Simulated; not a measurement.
Calculated with an electronic-structure code (gas phase, PBE0-D4/def2-TZVP geometries, no zero-point term in ΔE). CCSD(T)/CBS adds triple-zeta CCSD(T) − MP2 to the extrapolated MP2 energy (def2 sets, frozen cores). DFT in def2-TZVPP. B3LYP here is the variant with VWN-RPA as its local correlation; programs differ in this. Each species was taken in one conformer, which may not be the lowest.

Reaction (ligand exchange at the Si–C bond): `[BH2][AlH][CH2][SiH3]` + `C=N[SiH2]N` → `C=N[SiH2]N[SiH3]` + `[BH2][AlH][CH3]`

(1) Is it downhill or uphill in electronic energy at CCSD(T)/CBS, and by how much? (Best estimate.)

(2) What do these levels give: BLYP-D4, B3LYP-D4, r2SCANh-D4, ωB97M-V, r2SCAN, LC-ωPBE, CCSD(T)/def2-SVP, MP2/def2-TZVPP, SCS-MP2/def2-TZVPP, CCSD/def2-TZVPP, HF/def2-QZVPP, MP2/CBS(def2)? (An estimate is asked.)

Largest T1 diagnostic among the species: 0.012.

## Answers

(1) The program gave: Downhill: ΔE = -10.3 kcal/mol.

(2) The calculation gave: BLYP-D4 -10.8, B3LYP-D4 -11.0, r2SCANh-D4 -9.9, ωB97M-V -10.2, r2SCAN -9.7, LC-ωPBE -9.4, CCSD(T)/def2-SVP -10.4, MP2/def2-TZVPP -10.5, SCS-MP2/def2-TZVPP -11.1, CCSD/def2-TZVPP -10.6, HF/def2-QZVPP -12.8, MP2/CBS(def2) -10.5 kcal/mol.

In def2-TZVPP, CCSD(T) changes the Hartree–Fock value by +2.3 kcal/mol (the triples alone add +0.3 kcal/mol) and MP2 changes it by +2.1 kcal/mol. From BLYP to BHLYP (50 % exact exchange), in def2-TZVPP and without D4, ΔE moves by −1.1 kcal/mol.

Wall times of runs on species here (9 to 13 atoms): BLYP-D4/def2-TZVPP single point (4 runs), 2.1 to 3.4 s each; r2SCANh-D4/def2-TZVPP single point (4 runs), 4.4 to 7.5 s each; wB97M-V/def2-TZVPP single point (4 runs), 8.5 to 18 s each; PBE0-D4/def2-TZVP vibrational analysis (4 runs), 76 s to 3.5 min each. They ran on 2 to 4 threads of various Arm Neoverse and Intel Xeon processors. The hosts were shared, so the times are rough. The program was a development build.
